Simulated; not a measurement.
CH$_{3}$Se$_{2}$, doublet, geometry from GFN2-xTB; B3LYP/pcseg-1 run with an electronic-structure code.

A correct input:

Here is a job for the program.
Input:
```yaml
crystal:
  periodic: [false, false, false]
  atoms:
    - {symbol: C, position_ang: [-2.11547240, -0.41879670, 0.07488089]}
    - {symbol: Se, position_ang: [-0.55419547, 0.77241374, -0.09237170]}
    - {symbol: Se, position_ang: [1.13849247, -0.64326175, 0.06997820]}
    - {symbol: H, position_ang: [-2.07265492, -0.92307861, 1.03673090]}
    - {symbol: H, position_ang: [-3.00980833, 0.19220440, 0.00649221]}
    - {symbol: H, position_ang: [-2.09080048, -1.14751331, -0.73112931]}
basis:
  gaussian:
    orbitals: pcseg-1.json
hamiltonian:
  xc: b3lyp
magnetization: {spin_polarized: true, initial_magnetization: 1}
```
The basis file holds pcseg-1 in the JSON format of the Basis Set Exchange.

It converges to -4842.54309 Eh.

Edit:
```diff
   xc: b3lyp
-magnetization: {spin_polarized: true, initial_magnetization: 1}
```

Q: What happens when this is run?

A: The magnetization block was left out for an open shell. The run ends without an error, but with the result of another method (restricted open-shell): -4842.54234 Eh against -4842.54309 Eh for the correct input (0.465 kcal/mol).

Edit:
Input:
```diff
   gaussian:
-    orbitals: pcseg-1.json
+    orbital: pcseg-1.json
 hamiltonian:
```

Q: What does the program do after this edit?

A: A key is misspelt. The program stops before any SCF cycle: `Error: YAML parse error: error: line 12 column 5: unknown field 'orbital', expected one of orbitals, fitting, final_grid, nuclear_model, ghost_atoms, point_charges, symmetry_tolerance_ang, pivot_positions_ang, initial_orbitals, maximum_overlap, occupation`.

Edit:
```diff
 magnetization: {spin_polarized: true, initial_magnetization: 1}
+scf: {max_iter: 200}
```

Q: Predict the outcome of the edited job.

A: A plane-wave key was typed in a Gaussian-basis run. The program stops before any SCF cycle: `Error: invalid value for 'basis.gaussian': such a run doesn't read scf.max_iter; remove what it names`.

Edit:
```diff
 crystal:
-  periodic: [false, false, false]
+  periodic: [true, true, true]
   atoms:
```

Q: Predict the outcome of the edited job.

A: periodic was left true beside a Gaussian basis. The program stops before any SCF cycle: `Error: YAML parse error: error: line 2 column 3: crystal: missing field 'lattice' (a structure is typed as 'lattice' and 'atoms', a molecule's as 'atoms' in Å alone, or read from a run's directory, 'checkpoint')`.
